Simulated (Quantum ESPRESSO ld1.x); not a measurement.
Fm69+, configuration [Ar] 3d10 4s2 4p1. Calculated with ld1.x of Quantum ESPRESSO 7.5: Dirac Kohn-Sham, PBEsol, spin-unpolarised, spherical densities, point nucleus; open shells are shared between the two j in proportion to 2j + 1.

Radial electron density D(r) = 4 pi r^2 rho(r):

r (bohr)  D(r) (e/bohr)
0.00129           50.13
0.001454          57.12
0.00164           64.81
0.001834          72.60
0.002068          81.57
0.002332          91.10
0.002629          101.1
0.002941          110.6
0.003315          120.8
0.003738          130.7
0.004215          140.0
0.004714          147.8
0.005315          154.6
0.005993          159.6
0.006757          162.5
0.007619          162.9
0.008521          161.2
0.009608          157.3
0.01083           152.1
0.01221           146.3
0.01366           141.6
0.0154            138.6
0.01737           138.9
0.01958           143.3
0.0219            151.2
0.02469           162.7
0.02784           175.2
0.03139           185.9
0.03511           191.4
0.03959           190.6
0.04464           182.4
0.05033           169.1
0.05629           156.0
0.06347           146.3
0.07156           144.7
0.08069           151.6
0.09098           162.6
0.1018            169.8
0.1147            167.2
0.1294            150.6
0.1459            122.6
0.1631            92.78
0.1839            64.47
0.2074            44.17
0.2338            31.39
0.2615            23.32
0.2949            16.16
0.3325            9.831
0.3749            4.955
0.4193            2.135
0.4728           0.6778
0.533            0.1624
0.601           0.02850
0.6722         0.004123
0.7579        0.0003601

D(r) has 3 maxima, at r = 0.00732, 0.0368, 0.106 bohr, and minima at 0.0162, 0.0688 bohr, inside which lie 2.13, 10.89 electrons.

The run behind this took 0.64 s (wall time) on one thread (processor not recorded).
